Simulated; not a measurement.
Final energies of Si(Me)2 in kcal/mol relative to the state "singlet", each level at its own relaxed geometry (unnamed code in def2-TZVP; open shells unrestricted; singlets unrestricted at PBE, unrestricted at r2SCAN, unrestricted at B3LYP (VWN5), unrestricted at PBE0). Multiplicity 5 is not shown (unconverged, doubtful, dissociated or too high). These are local relaxations, not a global search.

The multiplicity alone is fixed; the levels may sit in different spatial states of the open shells.

The structure taken as zero, at PBE0/def2-TZVP:

```xyz
9

Si    -0.4945     0.2181     1.1654
C      0.5222     1.3325     0.0155
H      0.4842     2.3892     0.2853
H      0.2822     1.2131    -1.0460
H      1.5667     1.0045     0.1372
C     -0.5522    -1.3191     0.0557
H      0.3723    -1.5004    -0.5021
H     -1.3320    -1.1104    -0.6937
H     -0.8489    -2.2275     0.5827
```
Charge 0, spin multiplicity 1.

```json
[
 {"state": "singlet", "ends at PBE0 as": "bonds of the start, bent, 98° (C2)", "PBE": "0.0", "r2SCAN": "0.0", "B3LYP (VWN5)": "0.0", "PBE0": "0.0"},
 {"state": "triplet", "ends at PBE0 as": "bonds of the start, bent, 119° (C2v)", "PBE": "22.3", "r2SCAN": "17.7", "B3LYP (VWN5)": "25.8", "PBE0": "21.0"}
]
```
